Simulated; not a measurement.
W(C(OH)H)(CO)5 (C₆H₂O₆W) was relaxed with PBE0-D4 (def2-SVP) in these states: neutral singlet, neutral triplet. The geometries follow in no particular order.

In the def2 sets W takes a core potential; there is no spin–orbit coupling.

A:

Cartesian coordinates in Å:
```
W -0.054 -0.492 -0.340
C -0.037 1.632 0.204
O -1.134 2.191 0.760
H 0.676 2.352 -0.230
H -1.048 3.153 0.797
C 0.827 -2.086 0.532
O 1.356 -2.939 1.082
C -1.785 -0.755 0.762
O -2.742 -0.910 1.367
C 1.602 -0.144 -1.509
O 2.521 0.061 -2.161
C 0.784 0.591 1.246
O 1.315 0.993 2.214
C -0.918 -1.511 -1.936
O -1.362 -2.135 -2.789
```

B:

```xyz
15

W     0.166   -0.040    0.399
C    -0.429    0.367   -1.577
O    -1.415   -0.204   -2.234
H     0.078    1.123   -2.215
H    -1.506    0.141   -3.136
C     0.788   -0.418    2.356
O     1.125   -0.630    3.429
C     0.086   -2.072    0.004
O     0.028   -3.190   -0.227
C     0.214    1.993    0.766
O     0.242    3.121    0.959
C    -1.819   -0.163    0.972
O    -2.919   -0.238    1.276
C     2.135    0.071   -0.213
O     3.225    0.140   -0.559
```

Q: Judge from the bond lengths which geometry belongs to which state (an estimate).

A: A is the neutral triplet (W1–C2 2.192 Å, W1–C6 2.019 Å, C2–O3 1.351 Å); B is the neutral singlet (W1–C2 2.104 Å, W1–C6 2.088 Å, C2–O3 1.315 Å).

Of two timed runs behind this (PBE0-D4/def2-SVP relaxation; inputs of 15 atoms), the shorter took 44 s of wall time and the longer 4.6 min, on 4 threads of Arm Neoverse V2. Launch command: `dft run in.yaml --threads 4 --pin off --events-out ev --progress --plain --max-ram 6963MiB`. The hosts were shared, so the times are rough. The program was a development build.
